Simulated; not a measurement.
Reactions of C₂H₆O₂Se (`C[Se]C(O)O`).

Calculated with an electronic-structure code (gas phase, PBE0-D4/def2-TZVP geometries, no zero-point term in ΔE). CCSD(T)/CBS is the MP2 limit (def2-TZVPP, def2-QZVPP) plus CCSD(T) − MP2 in def2-TZVPP, frozen cores. This one scheme is used for every species. Functionals use def2-TZVPP. B3LYP here is the variant with VWN-RPA as its local correlation; programs differ in this. Elements past krypton have def2 core potentials. For As, Ge, Hf, Se outer-core shells are correlated without core-valence functions, which leaves a few kJ/mol of doubt a bond. Scalar relativity is left out up to krypton. One conformer a species, not always the lowest. Close contacts that the SMILES don't draw, and that count in the energies: H···Hf 2.70 Å in `C[S][Hf]([F])([F])[F]`.

```
                                                                       reaction  B3LYP-D4 (kJ/mol)  PBE-D4 (kJ/mol)  ωB97X-V (kJ/mol)
                                   `C[Se]C(O)O` + CH₃NH₂ → `CNC(O)O` + `C[SeH]`                -13               -8               -19
`C[Se]C(O)O` + `[F][Hf]([F])([F])[SH]` → `C[S][Hf]([F])([F])[F]` + `OC(O)[SeH]`                 28               23                31
                  `C[Se]C(O)O` + `[SiH3][AsH2]` → `C[Se][AsH2]` + `OC(O)[SiH3]`                -15               -8                -9
                       `C[Se]C(O)O` + `CO[SiH2]S` → `CO[SiH2]SC` + `OC(O)[SeH]`                 13                9                17
                                    `C[Se]C(O)O` + SiH₄ → `C[Se][SiH3]` + `OCO`                -90              -89               -90
                      `C[Se]C(O)O` + `B[O][GeH3]` → `B[Se]C` + `OC(O)[O][GeH3]`                 35               27                29
                            `C[Se]C(O)O` + `[SiH3]Cl` → `C[Se][SiH2]Cl` + `OCO`               -101             -101               -99
                                    `C[Se]C(O)O` + `FBF` → `C[Se]B(F)F` + `OCO`                -88              -89               -89
                                          `C[Se]C(O)O` + CH₄ → `C[Se]C` + `OCO`                 15               19                13
                           `C[Se]C(O)O` + `N[SiH3]` → `OC(O)N[SiH3]` + `C[SeH]`                 -4                0                -8
```

Task: Give the CCSD(T)/CBS values in the same order. (An estimate is asked.)

Result: the program gave: -13, 30, -8, 18, -94, 30, -104, -89, 13, -3 kJ/mol.

Largest T1 diagnostic: 0.016, for `[F][Hf]([F])([F])[SH]`.

Wall-clock times of runs on species here (4 to 13 atoms): PBE-D4/def2-TZVPP single point (26 runs), 0.3 to 10 s each on 2 to 4 threads, plus one NVIDIA H100 GPU for one of the runs; wB97X-V/def2-TZVPP single point (26 runs), 0.75 to 18 s each on 2 to 4 threads, plus one NVIDIA H100 GPU for one of the runs; MP2/def2-QZVPP single point (18 runs), 4.6 to 42 s each on 2 to 4 threads, plus one NVIDIA H100 GPU for 2 of the runs; PBE0-D4/def2-TZVP vibrational analysis (21 runs), 1.7 s to 4 min each on 2 to 4 threads, plus one NVIDIA H100 GPU for 2 of the runs. They ran on various AMD EPYC, Arm Neoverse and Intel Xeon processors (where recorded). Some hosts and some GPUs were shared with other jobs. The program was a development build.
